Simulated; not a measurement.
The numbers below are computed, except where a source is named.
All-electron atom: the helium ion He+ in 1s1.

Level of theory: scalar-relativistic Kohn-Sham, LDA (Slater exchange, Perdew-Wang correlation), spin-polarised, spherical densities, finite nucleus; open shells are filled with parallel spins first; Gaussian nuclear charge, rms radius 1.6755 fm (a radial shooting solver on a logarithmic mesh with Libxc functionals).

Energy parts (eV):
part                    energy
total                  -52.841
kinetic                 52.357
electron-nucleus      -106.750
Hartree                 16.586
exchange-correlation   -15.033

Orbitals (lengths in bohr, moments of r in powers of bohr; r(max) is where P^2 peaks):
orbital  occ.  eigenvalue (eV)   <r^2>     <r>  <r^4>  r(max)
1s up       1         -41.1034  0.7997  0.7715  1.642  0.5051
2s up       0          -5.8063   16.21   3.700  465.7   3.032
2p up       0          -5.0306   13.68   3.323  388.9   2.476

The highest occupied level is 1s up at -41.103 eV. The density falls to 0.001 e/bohr^3 at r = 2.01 bohr. The electron density at the nucleus is 2.474 e/bohr^3 (large components only).

The calculation behind this took 0.03 s (wall time) on one thread (processor not recorded).
